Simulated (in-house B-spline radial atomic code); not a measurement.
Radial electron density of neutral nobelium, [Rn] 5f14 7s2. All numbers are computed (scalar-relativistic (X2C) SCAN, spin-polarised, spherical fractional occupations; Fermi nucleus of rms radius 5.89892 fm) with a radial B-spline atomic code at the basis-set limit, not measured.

One-electron X2C: radii and densities carry no picture-change correction, so inner-shell <1/r> comes out high (for 1s by about 2 % at Z = 33, 5 % at 54, 10 % at 75, 30 % at 118) and <r> low.

Columns: r (bohr), 4πr²n(r) (electrons per bohr), bar.

```
0.000196     12.5 ###
0.000248    16.41 ###
0.000315    21.38 #####
0.000399    27.48 ######
0.000505    34.99 #######
 0.00064    44.21 #########
0.000811    55.33 ############
 0.00103    68.64 ###############
  0.0013    83.62 ##################
 0.00165    100.7 #####################
 0.00209    118.9 #########################
 0.00265    136.9 #############################
 0.00335    152.9 ################################
 0.00425    164.7 ###################################
 0.00538    169.5 ####################################
 0.00682    165.9 ###################################
 0.00864    154.6 #################################
  0.0109    140.5 ##############################
  0.0139    131.8 ############################
  0.0176    138.6 #############################
  0.0222    162.7 ##################################
  0.0282    193.9 #########################################
  0.0357    207.8 ############################################
  0.0452    191.6 #########################################
  0.0573    165.4 ###################################
  0.0726    168.3 ####################################
   0.092    197.1 ##########################################
   0.117    194.5 #########################################
   0.148    149.4 ################################
   0.187    132.2 ############################
   0.237      152 ################################
     0.3    131.7 ############################
    0.38    77.08 ################
   0.482     55.4 ############
    0.61    55.06 ############
   0.773    43.01 #########
    0.98    27.85 ######
    1.24    17.75 ####
    1.57    10.13 ##
    1.99    4.682 #
    2.52    1.937 
     3.2   0.9683 
    4.05    0.574 
    5.13   0.2774 
     6.5  0.08706 
    8.24  0.01579 
    10.4 0.001591 
    13.2 7.043e-05
```

On this grid the curve has 4 maxima, near 0.00538, 0.0357, 0.092, 0.237 bohr.

The 5f up radial function P(r) = rR(r), positive near the nucleus:

```tsv
r (bohr)	P
0.0176	0.00202
0.0282	0.009636
0.0452	0.04059
0.0726	0.1414
0.117	0.363
0.187	0.563
0.3	0.2819
0.482	-0.572
0.773	-1.054
1.24	-0.7694
1.99	-0.3382
3.2	-0.1007
5.13	-0.02061
8.24	-0.002116
```

Run time: the run behind this took 0.64 s of wall time on one thread (processor not recorded).
